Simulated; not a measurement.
Input (RPA@PBE/def2-QZVPP):
A basis named .json is the Basis Set Exchange file of that set.

Input:
```yaml
crystal:
  periodic: [false, false, false]
  atoms:
    - {symbol: Si, position_ang: [-0.34963388, 0.38407572, 0.81258501]}
    - {symbol: Br, position_ang: [0.92988250, -0.93588430, -0.28865639]}
    - {symbol: Cl, position_ang: [-1.62653020, 1.61052296, -0.07489509]}
basis:
  gaussian:
    orbitals: def2-QZVPP.json
hamiltonian:
  xc: pbe
total_charge: 1
magnetization: {spin_polarized: true, initial_magnetization: 1}
correlation: {method: rpa, electrons: outside_noble_gas}
```

Output:

```
Functional definition: PBE
integrals: 0.60 GiB planned
1428 factors; integrals over basis functions are off by at most 9.4e-4 eV
mean field: 1.14 GiB planned
mean field evaluation 1: about -90419.3213 eV, gradient 2.5e1 eV
mean field evaluation 2: about -90419.3196 eV, gradient 2.5e1 eV
mean field evaluation 4: about -90421.1407 eV, gradient 1.5e1 eV
mean field evaluation 8: about -90422.3741 eV, gradient 5.4e-1 eV
mean field evaluation 16: about -90422.3756 eV, gradient 2.9e-4 eV
mean field evaluation 32: about -90420.2363 eV, gradient 3.6e0 eV
mean field -90422.37561067 eV, -3322.9610132047 hartree, gradient 9.2e-6 eV, S^2 0.753933; 2 other end points of the search recorded, 0 dependent functions left out
24 core orbitals not correlated
reference -90359.14268184 eV, -3320.6372459309 hartree; 9, 8 occupied and 196, 197 virtual orbitals, 1428 factors
Total energy: -90380.92649921 eV, -3321.4377864537 hartree
```
